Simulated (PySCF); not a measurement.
Structure elucidation problem

An unknown has the formula C₅H₆F₃P. Its calculated NMR data are:

1H NMR (400 MHz, computed): δ 8.21 (m, 1H), 7.27 (m, 1H), 6.97 (m, 1H), 2.22 (d, 3H).

13C{1H} NMR (computed): δ 176.0 (CH), 161.8 (CH), 148.6 (CH), 134.8 (C), 25.8 (CH3).

[PySCF 2.14: shieldings: GIAO PBE0/pcSseg-1; GFN2-xTB structure; single conformer; isolated molecule; no relativistic terms; equivalent nuclei averaged]

Referencing at the same level of theory: 1H, 13C against TMS.

Task: Which candidate is it?
A. CC1=C(C(F)(F)F)P1C
B. C=CP(C)C(F)=C(F)F
C. CC#CP(C)C(F)(F)F
D. C/C=C/P=C/C(F)(F)F
E. CC(C)=C=PC(F)(F)F

Result: D. 

5 carbon signals for 5 carbons: no two carbons are equivalent. Carbon types of the structure: 1 × C, 3 × CH, 1 × CH3, which accounts for all hydrogens. δC 176.0: carbon double-bonded to a heavier main-group atom. δC 161.8, 148.6: alkene CH; the olefinic region. δC 134.8: CF3 carbon; 3 electronegative neighbours deshield it. δC 25.8: allylic methyl carbon; saturated and bonded to C and H only. δH 7.27, 6.97: hydrogen on an alkene CH; a vinylic proton, deshielded by the sp2 carbon and the C=C anisotropy.

The others: CC(C)=C=PC(F)(F)F would give 4 carbon signals, not 5; CC1=C(C(F)(F)F)P1C would give 2 signals for carbon-bound and other non-exchanging H, not 4; CC#CP(C)C(F)(F)F would give 2 signals for carbon-bound and other non-exchanging H, not 4; C=CP(C)C(F)=C(F)F has carbons computed at 169.7, 148.7, 138.2, 130.3, 9.3, with a different DEPT pattern.

Splittings by 19F and 31P in the carbon and heteronuclear signals aren't shown, as no couplings were computed. Shifts are as computed. Against solution values, carbons near 30 ppm lie about +3 ppm off and those near 130 ppm about +5 ppm. Of 1211 compounds with measured shifts, 218 miss one by over three times the rms of a fit or turn the order of signals round; such compounds aren't used in these exercises. Multiplicities follow the n + 1 count of equivalent neighbours, as no J values were calculated; m marks all less simple cases, F and P coupling included.

Time and hardware: 5 timed runs behind this (PBE0/pcSseg-1 NMR shielding; inputs of 15 atoms) needed 26 to 84 s of wall time each (median 30 s), on one thread of various AMD EPYC and Arm Neoverse processors (where recorded). Some hosts were shared, so the times are rough.
